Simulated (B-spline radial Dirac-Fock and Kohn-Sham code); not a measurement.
Elastic and transport cross sections of moscovium for electrons

Level of theory: relativistic (Dirac) partial waves in the static field of the Dirac-Fock atom with Furness-McCarthy exchange, without polarisation or absorption potentials; a B-spline atomic structure program. Below a few hundred eV the neglected polarisation potential matters, most of all at small angles. σ_tr1 and σ_tr2 weight the cross section with 1 − P₁ and 1 − P₂ of cos θ; "backward" is the share scattered beyond 90°.

| energy (eV) | σ (a₀²) | σ_tr1 (a₀²) | σ_tr2 (a₀²) | σ/σ_tr1 | backward (%) |
| --- | --- | --- | --- | --- | --- |
| 50 | 46.7 | 21.4 | 29.1 | 2.19 | 18 |
| 64.6 | 51.1 | 15.0 | 26.2 | 3.41 | 9.9 |
| 82.5 | 50.9 | 13.4 | 19.5 | 3.81 | 9.6 |
| 93.7 | 43.9 | 14.4 | 15.0 | 3.06 | 14 |
| 97.7 | 41.1 | 14.5 | 13.8 | 2.83 | 15 |
| 100 | 39.7 | 14.5 | 13.2 | 2.73 | 16 |
| 115 | 33.2 | 13.2 | 10.8 | 2.51 | 18 |
| 182 | 29.1 | 6.28 | 5.94 | 4.64 | 10 |
| 200 | 28.4 | 5.45 | 5.20 | 5.22 | 9.2 |
| 208 | 28.1 | 5.17 | 4.96 | 5.44 | 8.9 |
| 237 | 26.8 | 4.45 | 4.40 | 6.01 | 8.1 |
| 244 | ? | ? | ? | ? | ? |
| 300 | 23.8 | 3.83 | 4.28 | 6.22 | 6.7 |
| 326 | 22.7 | 3.74 | 4.41 | 6.07 | 6.3 |

Q: Fill in the row for 244 eV.

A: σ = 26.4 a₀², σ_tr1 = 4.33 a₀², σ_tr2 = 4.33 a₀², σ/σ_tr1 = 6.10, backward 7.9 %. The ratio σ/σ_tr1 is roughly the number of elastic collisions that randomise the direction.

Values without a named source are computed, but for edge energies of neutral atoms, which are taken from tables.
